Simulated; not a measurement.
`C[CH](C)[In]([F])[CH](C)C`. Charge 0, multiplicity 1. In takes the def2 core potential. All single points use the PBE0-D4/def2-TZVP geometry. It is one conformer, not always the lowest.

```xyz
22

C    -2.911   -0.055   -1.065
C    -1.847   -0.879   -0.353
C    -2.350   -1.401    0.985
In   -0.104    0.361   -0.015
F    -0.811    1.840    1.123
C     1.996    0.813   -0.280
C     2.816   -0.343   -0.831
C     2.564    1.360    1.023
H    -3.828   -0.645   -1.193
H    -3.176    0.836   -0.491
H    -2.595    0.271   -2.061
H    -1.547   -1.719   -0.986
H    -1.627   -2.055    1.481
H    -2.586   -0.582    1.670
H    -3.270   -1.983    0.846
H     1.980    1.623   -1.020
H     2.833   -1.194   -0.143
H     3.859   -0.038   -0.983
H     2.439   -0.704   -1.792
H     2.615    0.587    1.796
H     1.964    2.182    1.418
H     3.587    1.726    0.872
```

Task: What is the dipole moment at r2SCAN/def2-TZVPP? (Best estimate.)

Result: Computed: 3.53 D, with components (1.21, -2.59, -2.07) D in this frame, pointing from negative to positive charge.

Task: And with PBE, B3LYP, ωB97M-V? (An estimate is asked.)

Result: the program gave: PBE 3.44 D, B3LYP 3.62 D, ωB97M-V 3.60 D.

Task: Give the Mulliken charges with r2SCAN, ωB97M-V, PBE in def2-TZVPP. (Best estimate.)

Result: The calculation gave: 
```csv
atom,r2SCAN,ωB97M-V,PBE
C1,-0.18,-0.35,-0.29
C2,-0.07,-0.24,-0.10
C3,-0.18,-0.35,-0.29
In4,0.70,0.76,0.64
F5,-0.53,-0.53,-0.49
C6,-0.07,-0.25,-0.11
C7,-0.15,-0.32,-0.26
C8,-0.17,-0.34,-0.28
H9,0.04,0.10,0.07
H10,0.08,0.14,0.12
H11,0.04,0.11,0.08
H12,0.04,0.13,0.08
H13,0.04,0.11,0.08
H14,0.08,0.14,0.12
H15,0.04,0.10,0.07
H16,0.03,0.12,0.07
H17,0.04,0.11,0.08
H18,0.04,0.11,0.08
H19,0.04,0.11,0.08
H20,0.04,0.11,0.08
H21,0.08,0.14,0.12
H22,0.04,0.10,0.07
```

B3LYP here is the variant with VWN-RPA as its local correlation; programs differ in this.

Wall-clock times of runs on this molecule (22 atoms): PBE0-D4/def2-TZVPP single point, 2.9 s; B97M-V/def2-TZVPP single point, 4.6 s; wB97M-V/def2-TZVPP single point, 4.8 s; PBE0-D4/def2-TZVP relaxation, 1.9 min. They ran on one NVIDIA H100 GPU, with 4 threads of AMD EPYC 7R13. The hosts and some GPUs were shared, so the times are rough. The program was a development build.
